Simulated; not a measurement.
Neutral curium, 96 electrons, occupied as [Rn] 5f7 6d1 7s2 (the NIST ground configuration).

Method: scalar-relativistic Kohn-Sham, LDA (Slater exchange, Perdew-Wang correlation), spin-polarised, spherical densities, finite nucleus; open shells are filled with parallel spins first (spin-orbit coupling, left out, can overturn this in heavy ions); Fermi nuclear charge, rms radius 5.8153 fm; hard spherical wall at 15 bohr; computed with a radial shooting solver on a logarithmic mesh with Libxc functionals.

Energy parts (Ry):
total: -62368.6538
kinetic: 74604.2074
electron-nucleus: -159047.2582
Hartree: 23064.2670
exchange-correlation: -989.8700

Orbitals (lengths in bohr, moments of r in powers of bohr; <r^-3> diverges for s and p1/2; r(max) is where P^2 peaks):
[
 {"orbital": "1s down", "occ.": "1", "eigenvalue (Ry)": "-9452.532", "r(max)": "0.007518", "<r^-3>": "-"},
 {"orbital": "1s up", "occ.": "1", "eigenvalue (Ry)": "-9452.532", "r(max)": "0.007518", "<r^-3>": "-"},
 {"orbital": "2s up", "occ.": "1", "eigenvalue (Ry)": "-1797.237", "r(max)": "0.04522", "<r^-3>": "-"},
 {"orbital": "2s down", "occ.": "1", "eigenvalue (Ry)": "-1797.232", "r(max)": "0.04522", "<r^-3>": "-"},
 {"orbital": "2p up", "occ.": "3", "eigenvalue (Ry)": "-1471.513", "r(max)": "0.03910", "<r^-3>": "57000"},
 {"orbital": "2p down", "occ.": "3", "eigenvalue (Ry)": "-1471.509", "r(max)": "0.03910", "<r^-3>": "57000"},
 {"orbital": "3s up", "occ.": "1", "eigenvalue (Ry)": "-460.1965", "r(max)": "0.1283", "<r^-3>": "-"},
 {"orbital": "3s down", "occ.": "1", "eigenvalue (Ry)": "-460.1371", "r(max)": "0.1283", "<r^-3>": "-"},
 {"orbital": "3p up", "occ.": "3", "eigenvalue (Ry)": "-370.6647", "r(max)": "0.1321", "<r^-3>": "14060"},
 {"orbital": "3p down", "occ.": "3", "eigenvalue (Ry)": "-370.6029", "r(max)": "0.1321", "<r^-3>": "14060"},
 {"orbital": "3d up", "occ.": "5", "eigenvalue (Ry)": "-297.6733", "r(max)": "0.1082", "<r^-3>": "1501"},
 {"orbital": "3d down", "occ.": "5", "eigenvalue (Ry)": "-297.6229", "r(max)": "0.1082", "<r^-3>": "1502"},
 {"orbital": "4s up", "occ.": "1", "eigenvalue (Ry)": "-120.2784", "r(max)": "0.2850", "<r^-3>": "-"},
 {"orbital": "4s down", "occ.": "1", "eigenvalue (Ry)": "-120.2339", "r(max)": "0.2851", "<r^-3>": "-"},
 {"orbital": "4p up", "occ.": "3", "eigenvalue (Ry)": "-91.06252", "r(max)": "0.3067", "<r^-3>": "3783"},
 {"orbital": "4p down", "occ.": "3", "eigenvalue (Ry)": "-91.02110", "r(max)": "0.3067", "<r^-3>": "3782"},
 {"orbital": "4d up", "occ.": "5", "eigenvalue (Ry)": "-63.33322", "r(max)": "0.3093", "<r^-3>": "371.4"},
 {"orbital": "4d down", "occ.": "5", "eigenvalue (Ry)": "-63.28761", "r(max)": "0.3093", "<r^-3>": "371.4"},
 {"orbital": "4f up", "occ.": "7", "eigenvalue (Ry)": "-34.57531", "r(max)": "0.2660", "<r^-3>": "84.54"},
 {"orbital": "4f down", "occ.": "7", "eigenvalue (Ry)": "-34.51200", "r(max)": "0.2661", "<r^-3>": "84.56"},
 {"orbital": "5s up", "occ.": "1", "eigenvalue (Ry)": "-27.50098", "r(max)": "0.5853", "<r^-3>": "-"},
 {"orbital": "5s down", "occ.": "1", "eigenvalue (Ry)": "-27.30474", "r(max)": "0.5845", "<r^-3>": "-"},
 {"orbital": "5p up", "occ.": "3", "eigenvalue (Ry)": "-18.25445", "r(max)": "0.6527", "<r^-3>": "943.1"},
 {"orbital": "5p down", "occ.": "3", "eigenvalue (Ry)": "-18.01010", "r(max)": "0.6513", "<r^-3>": "951.5"},
 {"orbital": "5d up", "occ.": "5", "eigenvalue (Ry)": "-8.98436", "r(max)": "0.7324", "<r^-3>": "76.74"},
 {"orbital": "5d down", "occ.": "5", "eigenvalue (Ry)": "-8.69889", "r(max)": "0.7301", "<r^-3>": "77.54"},
 {"orbital": "6s up", "occ.": "1", "eigenvalue (Ry)": "-4.21630", "r(max)": "1.230", "<r^-3>": "-"},
 {"orbital": "6s down", "occ.": "1", "eigenvalue (Ry)": "-3.94236", "r(max)": "1.233", "<r^-3>": "-"},
 {"orbital": "6p up", "occ.": "3", "eigenvalue (Ry)": "-1.99164", "r(max)": "1.478", "<r^-3>": "151.9"},
 {"orbital": "6p down", "occ.": "3", "eigenvalue (Ry)": "-1.77904", "r(max)": "1.492", "<r^-3>": "143.4"},
 {"orbital": "5f up", "occ.": "7", "eigenvalue (Ry)": "-0.60392", "r(max)": "0.9196", "<r^-3>": "8.605"},
 {"orbital": "7s up", "occ.": "1", "eigenvalue (Ry)": "-0.36382", "r(max)": "3.174", "<r^-3>": "-"},
 {"orbital": "5f down", "occ.": "0", "eigenvalue (Ry)": "-0.32204", "r(max)": "0.9185", "<r^-3>": "8.302"},
 {"orbital": "7s down", "occ.": "1", "eigenvalue (Ry)": "-0.30986", "r(max)": "3.312", "<r^-3>": "-"},
 {"orbital": "6d up", "occ.": "1", "eigenvalue (Ry)": "-0.19142", "r(max)": "2.213", "<r^-3>": "4.478"},
 {"orbital": "6d down", "occ.": "0", "eigenvalue (Ry)": "-0.10564", "r(max)": "2.371", "<r^-3>": "3.252"},
 {"orbital": "7p up", "occ.": "0", "eigenvalue (Ry)": "-0.09318", "r(max)": "4.659", "<r^-3>": "9.313"},
 {"orbital": "7p down", "occ.": "0", "eigenvalue (Ry)": "-0.07267", "r(max)": "4.977", "<r^-3>": "7.675"},
 {"orbital": "7d up", "occ.": "0", "eigenvalue (Ry)": "0.08624", "r(max)": "8.968", "<r^-3>": "0.5676"},
 {"orbital": "7d down", "occ.": "0", "eigenvalue (Ry)": "0.09785", "r(max)": "9.385", "<r^-3>": "0.7079"},
 {"orbital": "6f up", "occ.": "0", "eigenvalue (Ry)": "0.15383", "r(max)": "9.605", "<r^-3>": "0.01507"},
 {"orbital": "6f down", "occ.": "0", "eigenvalue (Ry)": "0.15551", "r(max)": "9.664", "<r^-3>": "0.02281"}
]

The highest occupied level is 6d up at -2.604 eV. The configuration is held as typed, so some empty levels lie below it. The pressure on the wall is 0.000100 GPa. The density falls to 0.001 e/bohr^3 at r = 5.19 bohr. Summed over all electrons, <r^2> = 96.37 bohr^2, which gives a Langevin (diamagnetic) susceptibility term of -76.3 x 10^-6 cm^3/mol. The spin density at the nucleus is 1.49 e/bohr^3 (1s 0.05, 2s -4.56, 3s -18.81, 4s 13.85, 5s -76.22, 6s 56.05, 7s 31.14). The electron density at the nucleus is 9.607e+06 e/bohr^3 (large components only).

Run time: the calculation behind this took 0.28 s on one thread (processor not recorded).
